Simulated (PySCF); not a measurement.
PySCF job for C3H5BN2O, SMILES NB1C=CN=CO1, M06-2X/def2-TZVP. The structure is a stationary point at TPSSh-D3(BJ)/def2-SVP. The structure was generated by enumeration, and PubChem lists no compound with its InChIKey, so it may never have been made. One conformer was computed; it need not be the lowest.

```python
import numpy as np
from pyscf import gto, scf, dft, lo
from pyscf.data import radii
from pyscf.prop.polarizability import rks as pol

mol = gto.M(
    atom='''
    N     0.00914777    2.37482288    0.00000000
    B     0.08561100    0.97101477    0.00000000
    C     1.33397100    0.07846976    0.00000000
    C     1.11251332   -1.26652239    0.00000000
    N    -0.14934682   -1.84985880    0.00000000
    C    -1.16755070   -1.06570440    0.00000000
    O    -1.14897106    0.27137723    0.00000000
    H    -0.87219893    2.87562628    0.00000000
    H     0.82767208    2.96985980    0.00000000
    H     2.36676051    0.43964870    0.00000000
    H     1.93430762   -1.99179782    0.00000000
    H    -2.18503610   -1.47163515    0.00000000
    ''',
    basis='def2-TZVP',
    charge=0,
    spin=0,
    symmetry=True,
    max_memory=1600,
    verbose=4,
)
mf = dft.RKS(mol, xc='m06-2x').density_fit(auxbasis='def2-universal-jkfit')
mf.grids.level = 4
mf.conv_tol = 1e-10
mf.max_cycle = 100
mf.kernel()
mf.analyze()

# [left out here: the lines that compute and print the populations, bond orders and multipoles]
```

Log of the run:

```
PySCF version 2.14.0

[INPUT] verbose = 4
[INPUT] num. atoms = 12
[INPUT] num. electrons = 50
[INPUT] charge = 0
[INPUT] spin (= nelec alpha-beta = 2S) = 0
[INPUT] symmetry True subgroup None
[INPUT] Mole.unit = angstrom
[INPUT] Symbol           X                Y                Z      unit          X                Y                Z       unit  Magmom
[INPUT]  1 N      0.009147770000   2.374822880000   0.000000000000 AA    0.017286779951   4.487764837551   0.000000000000 Bohr   0.0
[INPUT]  2 B      0.085611000000   0.971014770000   0.000000000000 AA    0.161781343250   1.834951978208   0.000000000000 Bohr   0.0
[INPUT]  3 C      1.333971000000   0.078469760000   0.000000000000 AA    2.520839848112   0.148286355460   0.000000000000 Bohr   0.0
[INPUT]  4 C      1.112513320000  -1.266522390000   0.000000000000 AA    2.102345484731  -2.393380447730   0.000000000000 Bohr   0.0
[INPUT]  5 N     -0.149346820000  -1.849858800000   0.000000000000 AA   -0.282224587375  -3.495726501117   0.000000000000 Bohr   0.0
[INPUT]  6 C     -1.167550700000  -1.065704400000   0.000000000000 AA   -2.206351059544  -2.013889445744   0.000000000000 Bohr   0.0
[INPUT]  7 O     -1.148971060000   0.271377230000   0.000000000000 AA   -2.171240628451   0.512828641143   0.000000000000 Bohr   0.0
[INPUT]  8 H     -0.872198930000   2.875626280000   0.000000000000 AA   -1.648217103839   5.434146105802   0.000000000000 Bohr   0.0
[INPUT]  9 H      0.827672080000   2.969859800000   0.000000000000 AA    1.564073552149   5.612221650356   0.000000000000 Bohr   0.0
[INPUT] 10 H      2.366760510000   0.439648700000   0.000000000000 AA    4.472529166336   0.830815634021   0.000000000000 Bohr   0.0
[INPUT] 11 H      1.934307620000  -1.991797820000   0.000000000000 AA    3.655311642459  -3.763952375306   0.000000000000 Bohr   0.0
[INPUT] 12 H     -2.185036100000  -1.471635150000   0.000000000000 AA   -4.129119801288  -2.780987388783   0.000000000000 Bohr   0.0

nuclear repulsion = 270.067846228932
point group symmetry = Cs
symmetry origin: [ 2.64561653e-09 -4.53534259e-09  0.00000000e+00]
symmetry axis x: [ 1.00000000e+00 -3.81532573e-10  0.00000000e+00]
symmetry axis y: [3.81532573e-10 1.00000000e+00 0.00000000e+00]
symmetry axis z: [0. 0. 1.]
num. orbitals of irrep A' = 172
num. orbitals of irrep A" = 75
number of shells = 97
number of NR pGTOs = 362
number of NR cGTOs = 247
basis = def2-TZVP
ecp = {}


******** <class 'pyscf.df.df_jk.DFSymAdaptedRKS'> ********
method = DFSymAdaptedRKS
initial guess = minao
damping factor = 0
level_shift factor = 0
DIIS = <class 'pyscf.scf.diis.CDIIS'>
diis_start_cycle = 1
diis_space = 8
diis_damp = 0
SCF conv_tol = 1e-10
SCF conv_tol_grad = None
SCF max_cycles = 100
direct_scf = False
XC library pyscf.dft.libxc version 7.1.2
    S. Lehtola, C. Steigemann, M. J. T. Oliveira, and M. A. L. Marques,  SoftwareX 7, 1–5 (2018)
XC functionals = m06-2x
    Y. Zhao and D. G. Truhlar,  Theor. Chem. Acc. 120, 215 (2008)
    Y. Zhao and D. G. Truhlar,  Theor. Chem. Acc. 120, 215 (2008)
radial grids:
    Treutler-Ahlrichs [JCP 102, 346 (1995); DOI:10.1063/1.469408] (M4) radial grids

becke partition: Becke, JCP 88, 2547 (1988); DOI:10.1063/1.454033
pruning grids: <function nwchem_prune>
grids dens level: 4
symmetrized grids: True
atomic radii adjust function: <function treutler_atomic_radii_adjust>
small_rho_cutoff = 0
Freeze 0 electrons in irreps []
    50 free electrons in irreps A' A"
Set gradient conv threshold to 1e-05
Initial guess from minao.
tot grids = 276480
******** <class 'pyscf.df.df.DF'> ********
auxbasis = def2-universal-jkfit
init E= -328.341251130044
HOMO (A") = -0.272761195110395  LUMO (A") = -0.0808549830248958  gap/eV = 5.22203
cycle= 1 E= -326.896871785341  delta_E= 1.44  |g|= 0.653  |ddm|= 2.71
HOMO (A") = -0.256745655145412  LUMO (A") = -0.00342403812679259  gap/eV = 6.89323
cycle= 2 E= -326.88304867431  delta_E= 0.0138  |g|= 0.759  |ddm|= 0.82
HOMO (A") = -0.291185912160153  LUMO (A") = -0.00656708244546778  gap/eV = 7.74487
cycle= 3 E= -326.989132700476  delta_E= -0.106  |g|= 0.0565  |ddm|= 0.407
HOMO (A") = -0.29726819618142  LUMO (A") = -0.010637759995211  gap/eV = 7.79961
cycle= 4 E= -326.989574277879  delta_E= -0.000442  |g|= 0.0451  |ddm|= 0.0736
HOMO (A") = -0.29526102949217  LUMO (A") = -0.00904273117673904  gap/eV = 7.78840
cycle= 5 E= -326.989984968528  delta_E= -0.000411  |g|= 0.013  |ddm|= 0.0337
HOMO (A") = -0.294853427620892  LUMO (A") = -0.00818058574789404  gap/eV = 7.80077
cycle= 6 E= -326.990019584262  delta_E= -3.46e-05  |g|= 0.00312  |ddm|= 0.00978
HOMO (A") = -0.295154371506236  LUMO (A") = -0.0084297496428265  gap/eV = 7.80217
cycle= 7 E= -326.990022332243  delta_E= -2.75e-06  |g|= 0.00123  |ddm|= 0.00304
HOMO (A") = -0.295172104118642  LUMO (A") = -0.00845520502506403  gap/eV = 7.80196
cycle= 8 E= -326.990022783829  delta_E= -4.52e-07  |g|= 0.000435  |ddm|= 0.00133
HOMO (A") = -0.295147629177931  LUMO (A") = -0.00840857610996704  gap/eV = 7.80257
[...]
pop of  3 C 2s            0.98321
pop of  3 C 3s            0.00438
pop of  3 C 4s            0.00080
pop of  3 C 5s            0.00014
pop of  3 C 2px           0.96969
pop of  3 C 2py           1.05389
pop of  3 C 2pz           0.93030
pop of  3 C 3px           0.00599
pop of  3 C 3py           0.00762
pop of  3 C 3pz           0.00138
pop of  3 C 4px           0.00073
pop of  3 C 4py           0.00059
pop of  3 C 4pz           0.00017
pop of  3 C 3dxy          0.00155
pop of  3 C 3dyz          0.00133
pop of  3 C 3dz^2         0.00175
pop of  3 C 3dxz          0.00183
pop of  3 C 3dx2-y2       0.00287
pop of  3 C 4dxy          0.00085
pop of  3 C 4dyz          0.00003
pop of  3 C 4dz^2         0.00011
pop of  3 C 4dxz          0.00002
pop of  3 C 4dx2-y2       0.00014
pop of  3 C 4f-3          0.00060
pop of  3 C 4f-2          0.00000
pop of  3 C 4f-1          0.00058
pop of  3 C 4f+0          0.00023
pop of  3 C 4f+1          0.00048
pop of  3 C 4f+2          0.00001
pop of  3 C 4f+3          0.00032
pop of  4 N 1s            1.99996
pop of  4 N 2s            1.37875
pop of  4 N 3s            0.00995
pop of  4 N 4s            0.00040
pop of  4 N 5s            0.00004
pop of  4 N 2px           1.10114
pop of  4 N 2py           1.59612
pop of  4 N 2pz           1.19986
pop of  4 N 3px           0.00582
pop of  4 N 3py           0.00973
pop of  4 N 3pz           0.00321
pop of  4 N 4px           0.00021
pop of  4 N 4py           0.00037
pop of  4 N 4pz           0.00007
pop of  4 N 3dxy          0.00435
pop of  4 N 3dyz          0.00295
pop of  4 N 3dz^2         0.00342
pop of  4 N 3dxz          0.00037
pop of  4 N 3dx2-y2       0.00138
pop of  4 N 4dxy          0.00021
pop of  4 N 4dyz          0.00004
pop of  4 N 4dz^2         0.00025
pop of  4 N 4dxz          0.00008
pop of  4 N 4dx2-y2       0.00017
pop of  4 N 4f-3          0.00080
pop of  4 N 4f-2          0.00002
pop of  4 N 4f-1          0.00021
pop of  4 N 4f+0          0.00016
pop of  4 N 4f+1          0.00024
pop of  4 N 4f+2          0.00009
pop of  4 N 4f+3          0.00026
pop of  5 C 1s            1.99995
pop of  5 C 2s            0.94410
pop of  5 C 3s            0.00619
pop of  5 C 4s            0.00148
pop of  5 C 5s            0.00027
pop of  5 C 2px           1.05966
pop of  5 C 2py           0.80755
pop of  5 C 2pz           0.87777
pop of  5 C 3px           0.00717
pop of  5 C 3py           0.01496
pop of  5 C 3pz           0.00191
pop of  5 C 4px           0.00106
pop of  5 C 4py           0.00086
pop of  5 C 4pz           0.00017
pop of  5 C 3dxy          0.00333
pop of  5 C 3dyz          0.00478
pop of  5 C 3dz^2         0.00178
pop of  5 C 3dxz          0.00206
pop of  5 C 3dx2-y2       0.00458
pop of  5 C 4dxy          0.00064
pop of  5 C 4dyz          0.00008
pop of  5 C 4dz^2         0.00012
pop of  5 C 4dxz          0.00006
pop of  5 C 4dx2-y2       0.00037
pop of  5 C 4f-3          0.00078
pop of  5 C 4f-2          0.00003
pop of  5 C 4f-1          0.00049
pop of  5 C 4f+0          0.00038
pop of  5 C 4f+1          0.00085
pop of  5 C 4f+2          0.00007
pop of  5 C 4f+3          0.00037
pop of  6 O 1s            1.99998
pop of  6 O 2s            1.54304
pop of  6 O 3s            0.00347
pop of  6 O 4s            0.00079
pop of  6 O 5s            0.00003
pop of  6 O 2px           1.72200
pop of  6 O 2py           1.39035
pop of  6 O 2pz           1.67238
pop of  6 O 3px           0.00453
pop of  6 O 3py           0.00443
pop of  6 O 3pz           0.00208
pop of  6 O 4px           0.00065
pop of  6 O 4py           0.00031
pop of  6 O 4pz           0.00083
pop of  6 O 3dxy          0.00142
pop of  6 O 3dyz          0.00093
pop of  6 O 3dz^2         0.00247
pop of  6 O 3dxz          0.00127
pop of  6 O 3dx2-y2       0.00313
pop of  6 O 4dxy          0.00013
pop of  6 O 4dyz          0.00006
pop of  6 O 4dz^2         0.00027
pop of  6 O 4dxz          0.00011
pop of  6 O 4dx2-y2       0.00012
pop of  6 O 4f-3          0.00054
pop of  6 O 4f-2          0.00005
pop of  6 O 4f-1          0.00021
pop of  6 O 4f+0          0.00016
pop of  6 O 4f+1          0.00014
pop of  6 O 4f+2          0.00004
pop of  6 O 4f+3          0.00012
pop of  7 H 1s            0.74360
pop of  7 H 2s            0.00617
pop of  7 H 3s            0.00396
pop of  7 H 2px           0.00048
pop of  7 H 2py           0.00017
pop of  7 H 2pz           0.00136
pop of  8 H 1s            0.74252
pop of  8 H 2s            0.00556
pop of  8 H 3s            0.00389
pop of  8 H 2px           0.00040
pop of  8 H 2py           0.00023
pop of  8 H 2pz           0.00140
pop of  9 H 1s            0.87107
pop of  9 H 2s            0.00458
pop of  9 H 3s            0.00243
pop of  9 H 2px           0.00064
pop of  9 H 2py           0.00010
pop of  9 H 2pz           0.00015
pop of  10 H 1s           0.86755
pop of  10 H 2s           0.00592
pop of  10 H 3s           0.00292
pop of  10 H 2px          0.00052
pop of  10 H 2py          0.00054
pop of  10 H 2pz          0.00007
pop of  11 H 1s           0.85417
pop of  11 H 2s           0.00752
pop of  11 H 3s           0.00351
pop of  11 H 2px          0.00094
pop of  11 H 2py          0.00056
pop of  11 H 2pz          0.00006
 [note: PySCF takes these on meta-Lowdin orbitals]
 ** Mulliken atomic charges  **
charge of    0N =     -0.49976
charge of    1B =      0.30582
charge of    2C =     -0.28097
charge of    3C =      0.02845
charge of    4N =     -0.32064
charge of    5C =      0.25611
charge of    6O =     -0.35603
charge of    7H =      0.24428
charge of    8H =      0.24600
charge of    9H =      0.12103
charge of   10H =      0.12249
charge of   11H =      0.13323
Dipole moment(X, Y, Z, Debye):  0.21254,  2.45953,  0.00000
Mulliken charges [-0.5606  0.3562 -0.279  -0.015  -0.2591  0.145  -0.3051  0.253   0.2512
  0.1191  0.1446  0.1496] spin [0. 0. 0. 0. 0. 0. 0. 0. 0. 0. 0. 0.]
lowdin charges [ 0.0375 -0.7733 -0.0993 -0.175   0.0849 -0.2712  0.393   0.186   0.1858
  0.1542  0.1398  0.1376] spin [0. 0. 0. 0. 0. 0. 0. 0. 0. 0. 0. 0.]
meta_lowdin charges [-0.4998  0.3058 -0.281   0.0284 -0.3206  0.2561 -0.356   0.2443  0.246
  0.121   0.1225  0.1332] spin [0. 0. 0. 0. 0. 0. 0. 0. 0. 0. 0. 0.]
IAO charges [-0.6089  0.3968 -0.3513  0.0141 -0.3546  0.2517 -0.3775  0.2785  0.2803
  0.1516  0.1534  0.1658] spin [0. 0. 0. 0. 0. 0. 0. 0. 0. 0. 0. 0.]
bond order N1-B2: Mayer 1.310, Wiberg (Lowdin) 1.801
bond order N1-C3: Mayer -0.009, Wiberg (Lowdin) 0.115
bond order B2-C3: Mayer 1.125, Wiberg (Lowdin) 1.237
bond order B2-C4: Mayer 0.067, Wiberg (Lowdin) 0.338
bond order C3-C4: Mayer 1.725, Wiberg (Lowdin) 1.849
bond order C3-N5: Mayer 0.000, Wiberg (Lowdin) 0.172
bond order C4-N5: Mayer 1.152, Wiberg (Lowdin) 1.493
bond order B2-C6: Mayer 0.026, Wiberg (Lowdin) 0.261
bond order C3-C6: Mayer 0.069, Wiberg (Lowdin) 0.117
bond order C4-C6: Mayer 0.023, Wiberg (Lowdin) 0.303
bond order N5-C6: Mayer 1.801, Wiberg (Lowdin) 2.143
bond order B2-O7: Mayer 1.018, Wiberg (Lowdin) 1.538
bond order C3-O7: Mayer 0.028, Wiberg (Lowdin) 0.106
bond order N5-O7: Mayer 0.029, Wiberg (Lowdin) 0.151
bond order C6-O7: Mayer 1.149, Wiberg (Lowdin) 1.645
bond order N1-H8: Mayer 0.904, Wiberg (Lowdin) 0.895
bond order B2-H8: Mayer 0.024, Wiberg (Lowdin) 0.133
bond order N1-H9: Mayer 0.914, Wiberg (Lowdin) 0.898
bond order B2-H9: Mayer 0.019, Wiberg (Lowdin) 0.132
bond order B2-H10: Mayer -0.004, Wiberg (Lowdin) 0.101
bond order C3-H10: Mayer 0.949, Wiberg (Lowdin) 0.813
bond order C4-H10: Mayer 0.007, Wiberg (Lowdin) 0.108
bond order C4-H11: Mayer 0.968, Wiberg (Lowdin) 0.848
bond order C6-H12: Mayer 0.964, Wiberg (Lowdin) 0.869
dipole / D [0.2125 2.4595 0.    ] traceless quadrupole (Buckingham) / D A [[ 5.4401  1.1995  0.    ]
 [ 1.1995  1.1232  0.    ]
 [ 0.      0.     -6.5633]]
ESP charges [-1.3775  1.2272 -1.0364  0.5897 -0.7559  0.5727 -0.5878  0.484   0.4912
  0.2775  0.0418  0.0735]
Isotropic polarizability 63.2289424968
Polarizability anisotropy 37.1590772768
```

The calculation finished and met its thresholds.

Cost: very roughly 9 core-minutes.
